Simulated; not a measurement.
Born–Oppenheimer molecular dynamics of F2GeH4 (7 atoms, charge 0, multiplicity 1). It starts at the highest image of a converged band, a first-order saddle point between two minima.

Method: RKS PBE/def2-SVP.

```yaml
ensemble: NVE (velocity Verlet)
time_step: 0.5 fs
steps_asked: 200
starting_velocities_drawn_for: 100 K
seed: 8879
```

Frames 2.5 fs apart, positions in Å.

Velocities at 45 fs (Å/ps):

```
Ge 5.34 0.06 0.22
H -9.94 -6.63 25.10
F 4.37 0.00 -10.74
H 19.66 12.24 8.21
H 6.26 -4.54 24.97
F -23.68 -0.54 7.38
H -36.83 4.47 -10.80
```

```xyz
7
Properties=species:S:1:pos:R:3 time_fs=45 energy_less_start_eV=-0.968 T=1596
Ge -0.142 0.009 -0.104
H -0.277 0.067 1.499
F 1.628 -0.005 -0.278
H -0.665 1.305 -0.760
H -0.652 -1.333 -0.703
F -2.503 0.007 1.167
H -1.911 0.105 1.895
7
Properties=species:S:1:pos:R:3 time_fs=47.5 energy_less_start_eV=-0.931 T=1542
Ge -0.128 0.009 -0.103
H -0.290 0.050 1.536
F 1.638 -0.005 -0.305
H -0.616 1.333 -0.741
H -0.636 -1.340 -0.641
F -2.563 0.005 1.185
H -1.989 0.118 1.883
7
Properties=species:S:1:pos:R:3 time_fs=50 energy_less_start_eV=-0.975 T=1609
Ge -0.114 0.010 -0.101
H -0.280 0.033 1.512
F 1.648 -0.005 -0.332
H -0.570 1.353 -0.725
H -0.624 -1.345 -0.587
F -2.628 0.004 1.199
H -2.017 0.139 1.921
7
Properties=species:S:1:pos:R:3 time_fs=52.5 energy_less_start_eV=-0.987 T=1627
Ge -0.100 0.010 -0.098
H -0.252 0.022 1.446
F 1.656 -0.005 -0.360
H -0.532 1.359 -0.713
H -0.621 -1.356 -0.552
F -2.692 0.002 1.215
H -2.064 0.153 1.929
7
Properties=species:S:1:pos:R:3 time_fs=55 energy_less_start_eV=-0.946 T=1564
Ge -0.085 0.011 -0.094
H -0.217 0.019 1.392
F 1.664 -0.005 -0.388
H -0.506 1.355 -0.708
H -0.628 -1.368 -0.539
F -2.755 0.001 1.233
H -2.145 0.158 1.893
7
Properties=species:S:1:pos:R:3 time_fs=57.5 energy_less_start_eV=-0.977 T=1611
Ge -0.070 0.011 -0.091
H -0.182 0.025 1.406
F 1.671 -0.006 -0.415
H -0.499 1.346 -0.713
H -0.638 -1.368 -0.546
F -2.819 -0.001 1.248
H -2.183 0.172 1.902
7
Properties=species:S:1:pos:R:3 time_fs=60 energy_less_start_eV=-0.995 T=1640
Ge -0.055 0.011 -0.088
H -0.149 0.040 1.478
F 1.678 -0.007 -0.443
H -0.511 1.335 -0.729
H -0.648 -1.348 -0.568
F -2.884 -0.002 1.262
H -2.207 0.189 1.927
7
Properties=species:S:1:pos:R:3 time_fs=62.5 energy_less_start_eV=-0.991 T=1633
Ge -0.039 0.011 -0.085
H -0.117 0.061 1.544
F 1.685 -0.008 -0.470
H -0.538 1.320 -0.748
H -0.655 -1.310 -0.597
F -2.946 -0.003 1.278
H -2.282 0.191 1.902
7
Properties=species:S:1:pos:R:3 time_fs=65 energy_less_start_eV=-0.953 T=1575
Ge -0.024 0.011 -0.081
H -0.085 0.084 1.556
F 1.691 -0.010 -0.498
H -0.574 1.299 -0.762
H -0.661 -1.270 -0.630
F -3.009 -0.004 1.294
H -2.348 0.194 1.888
7
Properties=species:S:1:pos:R:3 time_fs=67.5 energy_less_start_eV=-0.976 T=1609
Ge -0.008 0.012 -0.077
H -0.052 0.105 1.505
F 1.697 -0.012 -0.525
H -0.611 1.271 -0.767
H -0.670 -1.241 -0.665
F -3.072 -0.005 1.307
H -2.368 0.211 1.920
7
Properties=species:S:1:pos:R:3 time_fs=70 energy_less_start_eV=-0.940 T=1553
Ge 0.007 0.012 -0.072
H -0.021 0.121 1.430
F 1.703 -0.014 -0.552
H -0.644 1.240 -0.761
H -0.677 -1.228 -0.696
F -3.134 -0.006 1.322
H -2.430 0.217 1.922
7
Properties=species:S:1:pos:R:3 time_fs=72.5 energy_less_start_eV=-0.851 T=1418
Ge 0.023 0.013 -0.069
H 0.009 0.135 1.399
F 1.709 -0.016 -0.579
H -0.669 1.216 -0.748
H -0.676 -1.224 -0.714
F -3.193 -0.006 1.337
H -2.522 0.213 1.905
```

Of the whole run (100 fs, mean temperature of the second half 1487 K): The conserved energy stayed within 0.11 meV per atom of its start (net change -0.099 meV per atom), so the integration is sound. The kinetic energy rose, since the run started high on the potential surface and went downhill. It ends in pieces (FGeH3 + FH), so much of that is their flight and rotation, not heat. A run of 0.1 ps of so small a system gives no equilibrium averages. The orbitals stay closed-shell, which can raise the energy where a bond breaks towards radicals; this wasn't checked here.

The run took 5.8 min on 1 thread of Arm Neoverse V1, on a shared host, peak memory 0.16 GiB.
